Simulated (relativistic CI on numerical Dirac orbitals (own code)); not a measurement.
**One change at a time: Rn52+**

Base calculation: Dirac-Coulomb-Breit CI, KLI orbitals optimised for each configuration, a model potential for QED, unscaled Slater integrals.

Configurations in the expansion (outside the closed core [Ar] 3d10): 4s²4p⁴, 4s4p⁵, 4s²4p³4d, 4p⁶, 4s²4p³4f, 4s4p⁴4d, 4s4p⁴4f, 4p⁵4d, 4s²4p²4d4f, 4s4p³4d², 4p⁵4f, 4p⁴4d², 4p³4d³, 4p³4d²4f. Double excitations out of closed p, d and f shells are left out; levels of such configurations are missing from the list, as are those of other unlisted configurations, and high levels can miss mixing partners.

Variants: (1) Breit term removed; (2) only the first 3 configurations. Shifts of the energy above 4s²4p⁴ ³P2, in eV, for the lowest level and the first level of each name with at least 55 % of one term (blank where a level changes its place among those of its configuration and J or its character, or is not in the variant):

| Level | Base | Δ(1) | Δ(2) |
| --- | --- | --- | --- |
| 4s²4p⁴ ³P2 | 0.000 | 0.000 | 0.000 |
| 4s²4p⁴ ¹S0 | 12.613 | -0.122 | -0.760 |
| 4s²4p³4d ³P°0 | 198.807 | +0.611 | +1.465 |
| 4s²4p⁴ ³P1 | 209.582 | +2.083 | +0.488 |
| 4s²4p⁴ ¹D2 | 215.191 | +2.168 | +0.792 |
| 4s4p⁵ ³P°2 | 343.464 | +0.463 | +1.947 |
| 4s²4p⁴ ³P0 | 429.716 | +4.148 | +1.353 |
| 4s²4p³4d ³G°5 | 452.759 | +4.032 | +1.723 |
| 4s²4p³4f ³D1 | 480.123 | +2.030 |  |
| 4s4p⁵ ³P°0 | 555.948 | +2.562 | +3.092 |
| 4s4p⁴4d ³D1 | 557.495 | +0.905 |  |
| 4s4p⁴4d ³P0 | 561.582 | +1.059 |  |
| 4s4p⁴4d ⁵F5 | 578.618 | +2.059 |  |

At this charge energies of transitions that change n are usually good to better than 1 %, and those within a shell (Δn = 0) to a few per cent.

Ionisation energy from the two ground configurations alone: base 3081.69 eV; Breit term removed 3084.76 eV. The NIST ASD value (theoretical) is 3082 eV.

LS names give the leading component of a level, which can be under half, so a name can repeat, a term be missing and a line seem to break the LS rules.

Timing: 3 timed runs behind this needed 0.17 to 3.8 s of wall time each, on one thread of Intel Xeon Platinum 8375C (Ice Lake). The hosts were shared with other jobs, which can slow a run.
